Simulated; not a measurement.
Species: Am67+. Configuration: [Ar] 3d10. All-electron calculation, non-relativistic Kohn-Sham, TPSS, spin-polarised, spherical densities, point nucleus; meta-GGA in the generalised Kohn-Sham scheme; relativity is left out, which matters for an element this heavy. Program: a radial shooting solver on a logarithmic mesh with Libxc functionals.

Normalised radial functions P(r) = r R(r), r in bohr:

r              2p      3d
0.0007354  0.0086  0.0000
0.0009127  0.0131  0.0000
0.001142   0.0203  0.0001
0.001417   0.0309  0.0001
0.001759   0.0469  0.0003
0.002183   0.0708  0.0005
0.002731   0.1080  0.0010
0.003389   0.1612  0.0018
0.004207   0.2389  0.0034
0.005263   0.3558  0.0065
0.006531   0.5162  0.0119
0.008106   0.7384  0.0217
0.01014    1.0504  0.0400
0.01259    1.4431  0.0709
0.01562    1.9295  0.1234
0.01939    2.4951  0.2104
0.02426    3.1184  0.3556
0.0301     3.6711  0.5706
0.03736    4.0583  0.8795
0.04674    4.1488  1.3080
0.05801    3.8452  1.8049
0.072      3.1692  2.3169
0.09007    2.2273  2.7367
0.1118     1.3239  2.8828
0.1387     0.6333  2.6666
0.1722     0.2321  2.1054
0.2154     0.0579  1.3424
0.2674     0.0100  0.6798
0.3318     0.0010  0.2552
0.4151     0.0001  0.0622
0.5152     0.0000  0.0099

2p: eigenvalue -22406 eV, 0 radial nodes, <r> = 0.0559 bohr, 90 % of the charge inside 0.0900 bohr. 3d: eigenvalue -7986.5 eV, 0 radial nodes, <r> = 0.131 bohr, 90 % of the charge inside 0.200 bohr.

Timing: the calculation behind this took 0.09 s of wall time on one thread (processor not recorded).
